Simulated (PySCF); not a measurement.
The bridging unit E of a thiophene-heterole dimer is swapped. All species are isolated molecules in the gas phase. One relaxed conformer stands for each flexible species; it need not be the lowest. Strings in code marks are SMILES.

The vertical ionisation energy (Delta-SCF) from two functionals at the same geometries (PBE0-D3(BJ)/def2-SVP), both in PySCF: PBE-D3(BJ)/def2-TZVP and ωB97X-D3(BJ)/def2-TZVP. Delta-SCF ions had no search for a lower state. 

```json
[
 {"species": "E = O (`c1ccoc1-c1sccc1` (O–C–C–S torsion 180°))", "PBE-D3(BJ)/def2-TZVP (eV)": "7.36", "ωB97X-D3(BJ)/def2-TZVP (eV)": "7.63"},
 {"species": "E = [BH] (`B1C=CC=C1c1cccs1` (C–C–C–S torsion 0°))", "PBE-D3(BJ)/def2-TZVP (eV)": "7.31", "ωB97X-D3(BJ)/def2-TZVP (eV)": "7.52"},
 {"species": "E = [GaH] (`C1=[C]([GaH][CH]=C1)c1cccs1` (Ga–C–C–S torsion 180°))", "PBE-D3(BJ)/def2-TZVP (eV)": "7.22", "ωB97X-D3(BJ)/def2-TZVP (eV)": "7.43"},
 {"species": "E = [Si](F)(F) (`F[Si]1(F)C=CC=C1c1cccs1` (Si–C–C–S torsion 180°))", "PBE-D3(BJ)/def2-TZVP (eV)": "7.68", "ωB97X-D3(BJ)/def2-TZVP (eV)": "7.94"}
]
```

Over these rows, drawn at random from the members with no instability flagged (it was tested for open shells, ions and some series alone), PBE minus ωB97X-D3(BJ): mean -0.24 eV, from -0.27 eV to -0.21 eV.
